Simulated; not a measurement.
Start from `[CH3][Nb]([F])(=[S])[Cl]` and change one atom or group to get `[NH2][Nb]([F])(=[S])[Cl]`.

PBE0-D4/def2-TZVP geometries, multiplicity 1. Each molecule was computed in one conformer, which needn't be the lowest.

Elements past krypton have def2 core potentials.

| property | `[CH3][Nb]([F])(=[S])[Cl]` |
| --- | --- |
| HOMO energy (B3LYP/def2-TZVPP) / eV | -7.87 |
| size of the dipole moment (B3LYP/def2-TZVPP) / D | 2.05 |
| size of the dipole moment (PBE/def2-TZVPP) / D | 2.00 |
| HOMO–LUMO gap (ωB97M-V/def2-TZVPP) / eV | 9.49 |
| HOMO–LUMO gap (PBE/def2-TZVPP) / eV | 3.32 |
| ideal-gas entropy at 298 K and 1 bar (rigid rotor, harmonic PBE0-D4/def2-TZVP) / J/(mol·K) | 375 |

(1) Give the same properties after the change, and the shifts. (Best estimate.)

Answers

(1) The calculation gave: 
```tsv
property	`[NH2][Nb]([F])(=[S])[Cl]`	shift
HOMO energy (B3LYP/def2-TZVPP) / eV	-7.79	0.08
size of the dipole moment (B3LYP/def2-TZVPP) / D	3.36	1.31
size of the dipole moment (PBE/def2-TZVPP) / D	3.35	1.35
HOMO–LUMO gap (ωB97M-V/def2-TZVPP) / eV	9.62	0.13
HOMO–LUMO gap (PBE/def2-TZVPP) / eV	3.51	0.19
ideal-gas entropy at 298 K and 1 bar (rigid rotor, harmonic PBE0-D4/def2-TZVP) / J/(mol·K)	364	-11
```

With PBE0 the HOMO rises by 0.08 eV and the LUMO rises by 0.23 eV, so the gap widens by about 0.15 eV. PBE moves the HOMO by 0.10 eV and ωB97M-V by 0.07 eV. The zero-point energy changes by -24.5 kJ/mol with -3 modes. Dipoles are sizes alone; their direction can turn.

B3LYP here is the variant with VWN-RPA as its local correlation; programs differ in this.

Wall times of runs on species here (7 to 8 atoms): PBE0-D4/def2-TZVPP single point (2 runs), 3.4 to 4 s each; B97M-V/def2-TZVPP single point (2 runs), 7.5 to 13 s each; wB97M-V/def2-TZVPP single point (2 runs), 11 to 16 s each; PBE0-D4/def2-TZVP relaxation (2 runs), 17 to 27 s each; PBE0-D4/def2-TZVP vibrational analysis (2 runs), 92 s to 2.2 min each. They ran on 4 threads of AMD EPYC 7R43 or Arm Neoverse V1. The hosts were shared, and the program was a development build.
